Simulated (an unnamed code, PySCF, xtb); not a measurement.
Reaction 2 R1 + 2 R2 + 3 R3 → 6 P1 + P2, each structure at its B3LYP-D3(BJ)/def2-SVP stationary point, reached from a drawn start (curvature not checked).
P1, H2 (SMILES [H][H]) (charge 0, multiplicity 1, Z-matrix in Å and degrees):
```
H
H 1 0.7609
```
R1: H2O (SMILES O), charge 0, multiplicity 1.
R2, HF (SMILES F) (charge 0, multiplicity 1):
```xyz
2

F      0.0000     0.0000     0.4624
H      0.0000     0.0000    -0.4624
```
R3, SiH4 (SMILES [SiH4]) (charge 0, multiplicity 1):
```xyz
5

Si     0.00000     0.00000     0.00000
H      0.86055     0.86055     0.86055
H     -0.86055    -0.86055     0.86055
H     -0.86055     0.86055    -0.86055
H      0.86055    -0.86055    -0.86055
```
P2, F2H6O2Si3 (SMILES F[Si](F)(O[SiH3])O[SiH3]) (charge 0, multiplicity 1):
```xyz
13

Si     0.177     1.156     0.523
O     -1.419     0.892     0.595
Si    -2.607    -0.169     0.080
O      0.922    -0.014    -0.321
Si     2.333    -0.875    -0.575
F      0.790     1.226     2.007
F      0.459     2.585    -0.149
H     -3.893     0.278     0.671
H     -2.689    -0.148    -1.406
H     -2.283    -1.547     0.541
H      3.508     0.034    -0.467
H      2.439    -1.956     0.441
H      2.263    -1.462    -1.938
```

P less R. No zero-point or thermal terms. One arrangement of each flexible species, with no search for the lowest.

Correlated levels freeze the cores.

Codes used: unnamed code (Gaussian orbitals); PySCF for the D3/D4 terms; xtb for the GFN methods. No computed number here is a measurement.

```
level                     reaction energy (kcal/mol)
------------------------  --------------------------
GFN1-xTB                                     -170.60
SVWN5/def2-TZVPP                             -131.46
PBE/def2-TZVPP                               -126.38
r2SCAN-D3(BJ)/def2-TZVPP                     -147.08
B3LYP-D3(BJ)/def2-TZVPP                      -141.59
SCS-MP2/cc-pV(Q+d)Z                          -149.14
CCSD/cc-pV(D+d)Z                             -116.22
CCSD(T)/cc-pV(D+d)Z                          -118.50
CCSD(T)/cc-pV(T+d)Z                       (withheld)
```

Question: Fill in the missing entries.

Answer: 
- CCSD(T)/cc-pV(T+d)Z, reaction energy (kcal/mol): -143.46

The unnamed code is an electronic-structure program.
